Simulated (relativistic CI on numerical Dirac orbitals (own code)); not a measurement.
# Energy levels of At84+

Calculated at this level of theory: Dirac equation for one electron, model QED (radiative potential, 1s self-energy scaled to tabulated hydrogen-like ionisation energies) (own radial code, finite nucleus).

CI space: 1s, 2s, 2p, 3s, 3p, 3d, 4s, 4p, 4d, 4f, 5s, 5p, 5d, 5f, 5g, 6s, 6p, 6d. Levels of other configurations are missing.

The lowest level is 1s 2S_1/2, with 100 % of that term; Hund's rules for 1s give 2S with J = 1/2, in agreement.

| No. | Configuration | Term | J | E (10³ cm⁻¹) | % | Landé g | Lifetime (s) |
| --- | --- | --- | --- | --- | --- | --- | --- |
| 1 | 1s | 2S | 1/2 | 0 | 100 | 1.716 |  |
| 2 | 2p | 2P° | 1/2 | 657866 | 100 | 0.592 | 2.93e-17 |
| 3 | 2s | 2S | 1/2 | 658238 | 100 | 1.928 |  |
| 4 | 2p | 2P° | 3/2 | 683139 | 100 | 1.282 | 3.39e-17 |
| 5 | 3p | 2P° | 1/2 | 787707 | 100 | 0.634 | 1.06e-16 |
| 6 | 3s | 2S | 1/2 | 787817 | 100 | 1.970 | 1.41e-15 |
| 7 | 3d | 2D | 3/2 | 795225 | 100 | 0.776 | 2.46e-16 |
| 8 | 3p | 2P° | 3/2 | 795243 | 100 | 1.311 | 1.07e-16 |
| 9 | 3d | 2D | 5/2 | 797247 | 100 | 1.178 | 2.85e-16 |
| 10 | 4p | 2P° | 1/2 | 832038 | 100 | 0.648 | 2.56e-16 |
| 11 | 4s | 2S | 1/2 | 832083 | 100 | 1.985 | 2.18e-15 |
| 12 | 4d | 2D | 3/2 | 835177 | 100 | 0.786 | 5.55e-16 |
| 13 | 4p | 2P° | 3/2 | 835184 | 100 | 1.321 | 2.48e-16 |
| 14 | 4f | 2F° | 5/2 | 836035 | 100 | 0.844 | 1.29e-15 |
| 15 | 4d | 2D | 5/2 | 836037 | 100 | 1.188 | 6.50e-16 |
| 16 | 4f | 2F° | 7/2 | 836446 | 100 | 1.131 | 1.35e-15 |
| 17 | 5p | 2P° | 1/2 | 852097 | 100 | 0.655 | 5.06e-16 |
| 18 | 5s | 2S | 1/2 | 852120 | 100 | 1.991 | 3.55e-15 |
| 19 | 5d | 2D | 3/2 | 853688 | 100 | 0.791 | 1.05e-15 |
| 20 | 5p | 2P° | 3/2 | 853692 | 100 | 1.326 | 4.78e-16 |
| 21 | 5f | 2F° | 5/2 | 854128 | 100 | 0.849 | 2.45e-15 |
| 22 | 5d | 2D | 5/2 | 854129 | 100 | 1.192 | 1.24e-15 |
| 23 | 5g | 2G | 7/2 | 854338 | 100 | 0.881 | 4.33e-15 |
| 24 | 5f | 2F° | 7/2 | 854339 | 100 | 1.135 | 2.58e-15 |
| 25 | 5g | 2G | 9/2 | 854463 | 100 | 1.104 | 4.42e-15 |
| 26 | 6p | 2P° | 1/2 | 862808 | 100 | 0.658 | 8.81e-16 |
| 27 | 6s | 2S | 1/2 | 862821 | 100 | 1.995 | 5.57e-15 |
| 28 | 6d | 2D | 3/2 | 863721 | 100 | 0.794 | 1.79e-15 |
| 29 | 6p | 2P° | 3/2 | 863723 | 100 | 1.328 | 8.19e-16 |
| 30 | 6d | 2D | 5/2 | 863976 | 100 | 1.195 | 2.11e-15 |

Energies count from the lowest computed level; ° marks odd parity; lifetimes are radiative, by E1, M1, E2, M2 decay to levels of this space only; some are left blank where a channel outside the calculation adds to the decay or the decay crosses a small, uncertain gap.

Cost: a run of the calculation behind this took 1.3 s (wall time) on one thread (processor not recorded).
